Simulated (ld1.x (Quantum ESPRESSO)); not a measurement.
# Scattering properties, PAW potential for oxygen (O)

- Element: O
- Generator: ld1.x (Quantum ESPRESSO) 7.5
- Type: PAW
- Functional: PW91
- Relativity: non-relativistic
- Frozen core: [He]
- Valence charge: 6
- Reference configuration: 2s2 2p4
- Partial waves: 2s (bound): rcut 0.70, rcutus 0.95 bohr; 2s channel at 2.4 Ry: rcut 0.70, rcutus 0.95 bohr; 2p (bound): rcut 1.10, rcutus 1.55 bohr; 2p channel at 2.15 Ry: rcut 1.10, rcutus 1.55 bohr
- Local potential: all-electron potential smoothed inside 1.55 bohr (lloc = -1)
- Core correction: a·sin(br)/r model core, default radius (ld1.x builds one for every PAW set, though the input has nlcc=.false.)
- Augmentation charge: BG, radius 0.75 bohr

The phase is arctan(r·u′/u) with u = r·R(r), unwrapped; energies in Ry, scanned from -4 to 5 Ry. A pole is an energy at which the radial function vanishes at the test radius. The pseudo phase is shifted by a multiple of π to meet the all-electron one at the reference energy, and phase errors are pseudo minus all-electron; the curves can meet again beyond the range given. Levels narrower than the energy grid can be missing from the lists of poles.

| channel | radius (bohr) | reference energy (Ry) | poles, all-electron | poles, pseudo | unbroken range about the reference energy with phases within 0.05 rad | phase error 1 Ry above the reference energy (rad) |
| --- | --- | --- | --- | --- | --- | --- |
| s | 1.69 | -1.76 | -0.67 | -0.67 | the whole range | -0.000 |
| p | 1.69 | -0.67 | 0.39 | 0.38 | the whole range | -0.000 |

Phases in the s channel:

```csv
E (Ry),all-electron,pseudo
-4.00,1.148,1.148
-3.52,1.065,1.065
-3.04,0.908,0.908
-2.56,0.514,0.514
-2.08,-0.485,-0.485
-1.60,-1.200,-1.200
-1.12,-1.455,-1.455
-0.64,-1.577,-1.577
-0.16,-1.652,-1.652
0.32,-1.708,-1.708
0.80,-1.756,-1.756
1.28,-1.802,-1.802
1.76,-1.850,-1.850
2.24,-1.905,-1.905
2.72,-1.973,-1.973
3.20,-2.061,-2.061
3.68,-2.187,-2.187
4.16,-2.377,-2.377
4.64,-2.680,-2.680
```

The calculation behind this took 3.9 s (wall time) on one thread (processor not recorded).
